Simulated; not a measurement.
Species: the beryllium ion Be3+. Configuration: 1s0.5 2s0.5 (fractional occupations, a model configuration).

Calculated with a radial shooting solver on a logarithmic mesh with Libxc functionals: Dirac Kohn-Sham, PBE, spin-unpolarised, spherical densities, finite nucleus; Fermi nuclear charge, rms radius 2.519 fm.

Energy parts (eV):
part                    energy
total                 -135.577
kinetic                135.347
electron-nucleus      -271.351
Hartree                 15.984
exchange-correlation   -15.557

Orbitals (lengths in bohr, moments of r in powers of bohr; r(90%) holds 90 % of the orbital's charge):
| orbital | occ. | eigenvalue (eV) | r(90%) | <r^4> | <1/r> |
|---|---|---|---|---|---|
| 1s1/2 | 0.5 | -202.9679 | 0.661 | 0.08696 | 4.045 |
| 2s1/2 | 0.5 | -44.3229 | 2.39 | 13.60 | 0.9406 |

The highest occupied level is 2s1/2 at -44.323 eV. The electron density at the nucleus is 11.79 e/bohr^3. The density falls to 0.001 e/bohr^3 at r = 2.54 bohr. Summed over all electrons, <r^2> = 1.531 bohr^2, which gives a Langevin (diamagnetic) susceptibility term of -1.21 x 10^-6 cm^3/mol.

The run behind this took 0.02 s of wall time on one thread of Arm Neoverse V2. The host was shared with other jobs.
